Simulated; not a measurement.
Ru(C5H4Me)(CO)2(SiH3) (C8H10O2RuSi), relaxed as a triplet with UKS PBE0-D4/def2-SVP, starting from the PBE0-D4/def2-SVP geometry of the neutral singlet. Force threshold 0.03 eV/Å.

In the def2 sets Ru takes a core potential; there is no spin–orbit coupling. The relaxation made no stability test and no search for a lower SCF solution. At PBE0-D4/def2-SVP a singlet of charge 0 lies 2.73 eV below the triplet, each at its own geometry.

Start:

```csv
atom,x (Å),y (Å),z (Å)
Ru1,0.6497,-0.0127,0.2308
C2,-1.5972,-0.4013,0.2985
C3,-2.2740,-1.6910,0.6269
C4,-1.2866,0.6488,1.2035
C5,-0.7266,1.7432,0.4626
C6,-0.7065,1.3735,-0.9107
C7,-1.2154,0.0463,-1.0151
H8,-1.9381,-2.5017,-0.0344
H9,-3.3648,-1.5890,0.5066
H10,-2.0770,-1.9922,1.6647
H11,-1.4609,0.6295,2.2788
H12,-0.4061,2.6995,0.8723
H13,-0.3657,1.9960,-1.7374
H14,-1.3421,-0.5166,-1.9389
C15,1.2840,-1.7345,-0.0426
O16,1.6387,-2.8118,-0.2268
C17,1.8894,0.2847,1.5803
O18,2.6300,0.4897,2.4345
Si19,2.3683,0.6957,-1.2787
H20,2.5742,2.1851,-1.2291
H21,2.0098,0.3761,-2.7034
H22,3.7169,0.0824,-1.0425
```

```
         step  energy (eV)  largest force component (eV/Å)  SCF passes
            1  -22982.8373                           2.749          72
            2  -22983.7912                           2.136          37
            3  -22984.0140                           1.209          36
            4  -22984.0472                           2.189          35
            5  -22984.1582                           0.713          33
            6  -22984.1799                           0.195          29
            7  -22984.1839                           0.142          31
            8  -22984.1851                           0.063          31
            9  -22984.1857                           0.074          31
           10  -22984.1865                           0.098          30
           11  -22984.1873                           0.145          30
           12  -22984.1878                           0.305          29
           13  -22984.1884                           0.220          30
           14  -22984.1890                           0.085          23
15 (rejected)  -22984.1883                           0.102          31
           16  -22984.1892                           0.008          26
```

Force components are those of the run's own axes.

End:

```xyz
22

Ru    0.6825   -0.1335    0.3756
C    -1.6775   -0.3894    0.2749
C    -2.3832   -1.6636    0.5949
C    -1.3443    0.6616    1.2094
C    -0.7749    1.7427    0.4969
C    -0.6283    1.3273   -0.8556
C    -1.2423    0.0388   -0.9963
H    -2.1018   -2.4605   -0.1079
H    -3.4755   -1.5281    0.5300
H    -2.1535   -2.0067    1.6136
H    -1.5707    0.6490    2.2756
H    -0.4246    2.6827    0.9197
H    -0.2405    1.9371   -1.6714
H    -1.3097   -0.5337   -1.9204
C     1.2818   -1.8913   -0.3158
O     2.0271   -2.7772   -0.2722
C     2.0109    0.4502    1.5370
O     2.8493    0.7980    2.2441
Si    2.3430    0.6369   -1.2011
H     2.5478    2.1209   -1.1139
H     1.9012    0.3410   -2.6036
H     3.6831   -0.0020   -1.0135
```

By distances, no bond broke or formed. The bond that changes most is Ru1–C5, from 2.24 to 2.38 Å (atoms count from 1).

No frequencies were taken in this run, so the end may be a saddle point.

Hardware: 4 threads of Arm Neoverse V2 on a shared host. Wall time 4 min, peak host memory 1.5 GiB.
